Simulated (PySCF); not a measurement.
Constitutional and geometric isomers with formula CH7B2N. Isolated molecules, 0 K electronic values unless said otherwise. One relaxed conformer stands for each flexible species; it need not be the lowest. Strings in code marks are SMILES.

Calculation: PySCF with PBE-D3(BJ)/def2-TZVP // B3LYP-D3(BJ)/def2-TZVP. All candidates: neutral, multiplicity 1. Delta-SCF ions had no search for a lower state. Excitations are Tamm–Dancoff values on a coarser integration grid. The basis has no diffuse functions, so Rydberg states are missing or too high.

The S1 excitation (TDA) is 5.24 eV and the HOMO–LUMO gap comes out as 4.85 eV. The vertical ionisation energy (Delta-SCF) is 10.08 eV.

Question: Which member has these values?
A) `BBCN`
B) `BC(B)N`
C) `BCBN`
D) `CBBN` (C–B–B–N torsion 93°)

Answer: C, `BCBN`. The others give `BBCN`: 2.82 eV, 2.56 eV, 8.62 eV; `BC(B)N`: 3.30 eV, 2.93 eV, 9.24 eV; `CBBN` (C–B–B–N torsion 93°): 4.44 eV, 4.13 eV, 9.36 eV
